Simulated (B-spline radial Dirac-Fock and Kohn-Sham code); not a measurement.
# Binding energies of Cm⁷¹⁺

System: curium as Cm⁷¹⁺ in the configuration [Ar] 3d7; nuclear rms radius 5.8153 fm (A = 247).

The computed values come from an atomic code on a B-spline grid: multi-electron Dirac-Fock with separately optimised hole states, Breit and Lamb-shift corrections added in first order. No correlation. Energies are counted from the vacuum level.

All terms are in eV, carry their sign (relaxation lowers the binding energy) and add up to the binding energy; ⟨r⟩ is the mean radius of the orbital in the initial state.

```tsv
subshell	−ε (Koopmans)	relaxation	Gaunt	retardation	QED	binding energy	⟨r⟩ (bohr)
K (1s)	134501.8	-54.83	-614.06	58.94	-299.04	133592.8	0.013
L1 (2s)	29876.6	-17.47	-77.73	6.07	-51.56	29735.9	0.053
L2 (2p1/2)	29040.2	-22.21	-128.37	11.16	-5.48	28895.3	0.042
L3 (2p3/2)	24253.1	-16.91	-79.25	19.04	-7.32	24168.6	0.053
M1 (3s)	11136.0	-2.61	-18.59	1.73	-13.06	11103.5	0.134
M2 (3p1/2)	10775.9	-3.33	-29.70	2.46	-1.97	10743.4	0.125
M3 (3p3/2)	9566.7	-2.33	-18.48	4.76	-2.36	9548.3	0.142
M4,5 (3d)	8926.6	-3.24	-11.51	1.78	0.21	8913.8	0.126
```

For the deepest level, K (1s), the Breit terms make up -0.416 % of the binding energy, QED -0.224 % and orbital relaxation -0.041 %.

Going to the tabulated ground configuration of the next ion removes an electron from M4,5 (3d), computed at 8913.8 eV. NIST lists 8820 ± 60 eV as the ionisation energy of this species (theoretical), -93.84 eV from the computed value. Where a p, d or f shell is open in either ion the computed value averages over both j values and all terms, while the table refers to the lowest levels; that difference holds spin-orbit splitting (largest in heavy or highly charged ions), term energies where several electrons share open shells, and correlation, and it can reach 10 % or more.
